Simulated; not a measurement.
Cm I, 96 electrons, occupied as [Rn] 5f7 6d1 7s2. All-electron calculation, non-relativistic Kohn-Sham, PBE, spin-polarised, spherical densities, point nucleus; open shells are filled with parallel spins first (spin-orbit coupling, left out, can overturn this in heavy ions); relativity is left out, which matters for an element this heavy. Program: a radial shooting solver on a logarithmic mesh with Libxc functionals.

Local quantities along the radius. ELF = 1/(1 + alpha^2) is the electron localisation function; alpha = (tau - tau_W)/tau_unif compares the Pauli kinetic energy density with that of the uniform gas (summed over spins); -r V(r) is the screened charge that the Kohn-Sham potential of spin up presents (atomic units).

r (bohr)    ELF    alpha  -r V(r)
0.001648  0.999  0.03108    95.01
0.002269  0.999  0.03651    94.62
0.00315   0.998  0.04591    94.08
0.004373  0.996  0.06312    93.32
0.006023  0.991  0.09678    92.33
0.008361  0.970   0.1752    90.96
0.01161   0.875   0.3772    89.14
0.01611   0.568   0.8728    86.77
0.02219   0.337    1.402    83.78
0.0308    0.483    1.035    79.95
0.04276   0.699   0.6560    75.21
0.05936   0.582   0.8467    69.40
0.08174   0.388    1.257    62.73
0.1135    0.617   0.7880    55.09
0.1575    0.560   0.8857    46.70
0.2187    0.366    1.316    37.95
0.3011    0.710   0.6389    29.75
0.418     0.459    1.086    22.18
0.5803    0.407    1.206    15.87
0.7991    0.687   0.6754    10.79
1.109     0.378    1.283    6.808
1.54      0.541   0.9207    4.208
2.138     0.523   0.9542    2.540
2.944     0.143    2.447    1.531
4.087     0.402    1.221    1.072
5.673     0.866   0.3939   0.7400
7.876     0.867   0.3920   0.4744
10.85     0.547   0.9099   0.2510

On this mesh the ELF has minima near r = 0.022, 0.082, 0.22, 0.49, 1.1, 2.9 bohr, which separate the shells, and maxima near 0.043 (0.70), 0.13 (0.67), 0.30 (0.71), 0.80 (0.69), 1.8 (0.62), 6.7 (0.89).

Self-consistent cycle (total energy in hartree, residual of the potential): 1: -28396.68086, 5e+00; 2: -28397.04136, 3e+00; 3: -28397.21416, 4e-01; 4: -28397.21800, 8e-02; 5: -28397.21832, 7e-03; 6: -28397.21833, 4e-04; 7: -28397.21833, 2e-04; 8: -28397.21833, 1e-05; 9: -28397.21833, 6e-06; 10: -28397.21833, 3e-06; 11: -28397.21833, 1e-06; 12: -28397.21833, 4e-08; 13: -28397.21833, 2e-08; 14: -28397.21833, 5e-09.

Cost: the run behind this took 0.42 s on one thread of Arm Neoverse N1. The host was shared with other jobs, which can slow a run.
